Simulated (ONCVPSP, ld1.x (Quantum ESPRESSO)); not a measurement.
# Pseudopotentials across the periodic table

Generated with ld1.x 7.5 (TM, RRKJ, ultrasoft, PAW), atompaw 4.2 or ONCVPSP 4.0.1. The cutoff is in Ry: for ld1.x and atompaw files where the sum of valence levels is converged to 10 mRy in a Bessel basis, for ONCV files where the hardest occupied wave has 1 mHa per electron of residual kinetic energy. The error is the largest all-electron minus pseudo excitation energy over each file’s own four to seven test configurations (ionisations up to +4, promotions, holes and added fractions of an electron), all of which were solved. The labels leave out finer settings (local radius, basis sizes, second energies), which also bear on the numbers. Spin-polarised tests are not counted. The rows are a selection from randomly drawn settings: files with unsolved tests, undetermined cutoffs or missed reference levels are left out.

A true bound ghost makes a file unfit for plane-wave use even where its test errors are small: the radial tests pick states by their node count and pass the ghost by.

| element | potential | cutoff (Ry) | largest error (meV) | bound ghosts |
| --- | --- | --- | --- | --- |
| O | ONCV, PBE, non-relativistic, rc 0.75/1.50/1.55 (spd), local smoothed, core correction yes, reference 2s2 2p2, qcut 10.4/11.3/9.1, projectors 2/2/2 | 87 | +917 | none |
| Gd | ONCV, LDA (Perdew-Wang 92), scalar-relativistic, rc 2.20/2.25/3.74/0.80 (spdf), local smoothed, core correction yes, reference 4f7 5s2 5p6 5d1 6s1 6p1, qcut 4.2/5.8/6.2/18.8, projectors 2/2/2/2 | 315 | -5.9 | s, p |
| W | ONCV, PBE, scalar-relativistic, rc 2.05/1.25/2.55 (spd), local smoothed, core correction no, reference 5s2 5p6 5d5 6s1, qcut 4.5/6.4/6.2, projectors 2/2/1 | 121 | -2.9 | none |
| W | ONCV, PBE, scalar-relativistic, rc 1.75/1.60/2.25 (spd), local smoothed, core correction yes, reference 5s2 5p6 5d4 6s2, qcut 8.3/9.4/7.5, projectors 2/3/2 | 55 | -81 | none |
| Bi | PAW, PBE, scalar-relativistic, rc 1.85/2.20/2.10 (spd), local smoothed, core correction yes, reference 5d10 6s2 6p3 | 30 | +176 | s |
| Pa | ONCV, LDA (Perdew-Zunger), scalar-relativistic, rc 2.50/3.40/4.00/1.75 (spdf), local smoothed, core correction yes, reference 5f2 6s2 6p6 6d1 7s1.75 7p0.25, qcut 6.3/4.8/4.7/10.3, projectors 2/2/2/1 | 76 | -42 | s |

Task: Fill in the row for Br: ONCV, PBEsol, fully relativistic, rc 1.10/1.50/0.70 (spd), local smoothed, core correction yes, reference 3d10 4s2 4p4, qcut 4.6/6/19.4, projectors 2/2/1.

Result: cutoff 348 Ry, largest error -5.1 meV, bound ghosts: s, p3/2.

Task: Fill in the row for Fe: ONCV, BLYP, scalar-relativistic, rc 1.30/0.90/1.35 (spd), local smoothed, core correction yes, reference 3s2 3p6 3d6, qcut 11.3/9/13.2, projectors 2/2/3.

Result: cutoff 222 Ry, largest error +18 meV, bound ghosts: none.

Timing: 8 timed runs behind this took 2.2 to 10 s of wall time each (median 5.8 s), on one thread (processor not recorded).
